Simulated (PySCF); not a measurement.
Someone meant to run PySCF with PBE/def2-SV(P) on isobutene (C4H8), singlet, geometry from GFN2-xTB.

PySCF was given this input:
```python
from pyscf import gto, scf, dft

mol = gto.Mole()
mol.atom = '''
C    -0.00358310   -0.00726810    1.44953113
C    -0.00031404   -0.00063701    0.12704302
H    -0.00279626    0.90390212    2.02374365
Hh    -0.00718605   -0.92415062    2.01456675
C     0.00471228    1.26727735   -0.67219236
H     0.00522655    2.14004904   -0.02485143
H     0.88583506    1.30548006   -1.31233657
H    -0.87305594    1.30972549   -1.31666310
C    -0.00135772   -1.26047284   -0.68488177
H    -0.00505058   -2.13969210   -0.04633590
H    -0.87930414   -1.29223249   -1.32972503
H     0.87958687   -1.29647792   -1.32539850
'''
mol.basis = 'def2-sv(p)'
mol.verbose = 4
mol.build()

mf = dft.RKS(mol)
mf.xc = 'pbe'
mf.kernel()
mf.analyze()
```

What the program printed (banner, timings and long lists left out):

```
Traceback (most recent call last):
  File "input.py", line 20, in <module>
  File "site-packages/pyscf/gto/mole.py", line 2558, in build
  File "site-packages/pyscf/gto/mole.py", line 394, in format_atom
  File "site-packages/pyscf/gto/mole.py", line 394, in <listcomp>
  File "site-packages/pyscf/gto/mole.py", line 373, in str2atm
  File "site-packages/pyscf/data/elements.py", line 1218, in _atom_symbol
RuntimeError: Unsupported atom symbol HH
```

Question: What went wrong, and how is it mended?

Answer: The element symbol of atom 4 was typed as Hh. The program stops before any SCF cycle: `RuntimeError: Unsupported atom symbol HH`. Mend: type H.
```diff
-Hh    -0.00718605   -0.92415062    2.01456675
+    H    -0.00718605   -0.92415062    2.01456675
```
The mended run converges to -156.85734 Eh.
